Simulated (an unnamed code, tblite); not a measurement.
Spin states of Co tetraethynylporphyrin (C₂₈H₁₂CoN₄), formally d⁷, each relaxed with PBE-D4/def2-SVP in the unnamed code. Electronic energies in the gas phase.

The xTB rows come from tblite. B3LYP takes the VWN-RPA correlation. Correlated methods freeze 37 core orbitals; core or outer-core shells of Co are correlated, in sets that lack core-valence functions. Single mean-field runs in def2-SVP are fitted with def2-universal-jkfit.

Doublet geometry (D4h within 0.1 Å):

```csv
atom,x (Å),y (Å),z (Å)
C1,2.870,-4.495,2.971
C2,2.294,-3.590,2.377
C3,1.622,-2.539,1.683
C4,0.966,-2.838,0.476
C5,0.942,-4.163,-0.088
C6,0.221,-4.078,-1.246
C7,-0.184,-2.701,-1.373
N8,0.273,-1.936,-0.314
C9,-0.949,-2.232,-2.455
C10,-1.344,-3.157,-3.468
C11,-1.683,-3.955,-4.336
C12,-1.339,-0.887,-2.577
C13,-2.120,-0.402,-3.685
C14,-2.306,0.936,-3.470
C15,-1.637,1.247,-2.233
N16,-1.040,0.126,-1.681
C17,-1.618,2.541,-1.685
C18,-2.288,3.592,-2.382
C19,-2.864,4.494,-2.981
C20,-0.966,2.840,-0.477
C21,-0.945,4.165,0.089
C22,-0.228,4.078,1.250
C23,0.180,2.702,1.376
N24,-0.274,1.937,0.314
C25,0.945,2.232,2.457
C26,1.338,3.156,3.473
C27,1.678,3.948,4.345
C28,1.338,0.889,2.576
C29,2.122,0.403,3.684
C30,2.312,-0.934,3.467
C31,1.641,-1.245,2.230
N32,1.042,-0.124,1.680
H33,3.377,-5.293,3.494
H34,1.425,-5.035,0.367
H35,-0.029,-4.862,-1.968
H36,-1.980,-4.658,-5.101
H37,-2.470,-1.026,-4.513
H38,-2.844,1.669,-4.080
H39,-3.372,5.289,-3.508
H40,-1.427,5.036,-0.365
H41,0.018,4.861,1.974
H42,1.979,4.646,5.113
H43,2.471,1.028,4.512
H44,2.853,-1.665,4.076
Co45,0.000,0.001,0.000
```

Quartet geometry (D4h within 0.1 Å):

```xyz
45

C    -1.975    4.072    4.125
C    -1.580    3.256    3.299
C    -1.119    2.306    2.338
C    -0.064    2.701    1.475
C     0.567    4.000    1.516
C     1.532    3.998    0.539
C     1.480    2.698   -0.088
N     0.503    1.918    0.493
C     2.327    2.299   -1.155
C     3.285    3.245   -1.629
C     4.109    4.059   -2.035
C     2.289    1.028   -1.784
C     3.158    0.641   -2.871
C     2.818   -0.648   -3.203
C     1.746   -1.034   -2.316
N     1.434   -0.002   -1.457
C     1.116   -2.305   -2.340
C     1.576   -3.253   -3.304
C     1.971   -4.069   -4.131
C     0.063   -2.701   -1.476
C    -0.565   -4.001   -1.515
C    -1.528   -4.000   -0.535
C    -1.477   -2.700    0.091
N    -0.503   -1.919   -0.493
C    -2.324   -2.301    1.157
C    -3.281   -3.248    1.633
C    -4.104   -4.061    2.042
C    -2.289   -1.028    1.784
C    -3.159   -0.640    2.869
C    -2.822    0.650    3.200
C    -1.749    1.035    2.313
N    -1.435    0.002    1.456
H    -2.323    4.792    4.852
H     0.295    4.803    2.210
H     2.224    4.799    0.258
H     4.835    4.776   -2.393
H     3.926    1.283   -3.314
H     3.248   -1.292   -3.979
H     2.318   -4.787   -4.861
H    -0.295   -4.804   -2.209
H    -2.218   -4.802   -0.252
H    -4.830   -4.777    2.402
H    -3.927   -1.283    3.313
H    -3.253    1.294    3.973
Co    0.000    0.000    0.000
```

Run but left out: HF/STO-3G, HF/def2-SVP, LC-ωPBE/def2-SVP, MP2/def2-SVP (doublet: ⟨S²⟩ 1.26 to 6.68, where a pure state has 0.75).

Only these spin states were relaxed.

```json
{"level": "GFN1-xTB", "quartet − doublet (kJ/mol)": "160.5", "lowest of these": "doublet"}
{"level": "GFN2-xTB", "quartet − doublet (kJ/mol)": "156.7", "lowest of these": "doublet"}
{"level": "PBE-D4/def2-SVP", "quartet − doublet (kJ/mol)": "67.3", "lowest of these": "doublet"}
{"level": "r2SCAN-D4/def2-SVP", "quartet − doublet (kJ/mol)": "34.8", "lowest of these": "doublet"}
{"level": "B3LYP-D4/def2-SVP", "quartet − doublet (kJ/mol)": "23.4", "lowest of these": "doublet"}
{"level": "PBE0-D4/def2-SVP", "quartet − doublet (kJ/mol)": "5.8", "lowest of these": "doublet"}
{"level": "BHLYP-D4/def2-SVP", "quartet − doublet (kJ/mol)": "-37.1", "lowest of these": "quartet"}
{"level": "RPA@PBE/def2-SVP", "quartet − doublet (kJ/mol)": "3.5", "lowest of these": "doublet"}
```

```json
{"state": "doublet", "donor atoms": "4", "mean metal–ligand distance (Å)": "1.981", "range (Å)": "1.98–1.98", "Mulliken spin on the metal (PBE0)": "1.12"}
{"state": "quartet", "donor atoms": "4", "mean metal–ligand distance (Å)": "2.044", "range (Å)": "2.04–2.04", "Mulliken spin on the metal (PBE0)": "2.79"}
```

⟨S²⟩ at PBE0-D4/def2-SVP: doublet 0.76 (pure 0.75), quartet 3.76 (pure 3.75).

Change of the quartet − doublet gap on mixing in exact exchange, in kJ/mol: PBE to PBE0 (25 % exact exchange) -61.5.

The xTB methods have no term that favours high spin, so they put low spin too low.

Cost (inputs of 45 atoms), wall time on AMD EPYC 7R13, for example: PBE-D4/def2-SVP single point in the unnamed code (2 runs), 11 to 20 s each on one NVIDIA H100 GPU, with 2 threads; B3LYP-D4/def2-SVP single point in the unnamed code (2 runs), 13 to 27 s each on one NVIDIA H100 GPU, with 2 threads; r2SCAN-D4/def2-SVP single point in the unnamed code (2 runs), 22 to 24 s each on one NVIDIA H100 GPU, with 2 threads; BHLYP-D4/def2-SVP single point in the unnamed code (2 runs), 21 to 62 s each on one NVIDIA H100 GPU, with 2 threads; PBE-D4/def2-SVP relaxation in the unnamed code (2 runs), 36 to 68 s each on one NVIDIA H100 GPU, with 2 threads. The hosts and some GPUs were shared, and the unnamed code was a development build.
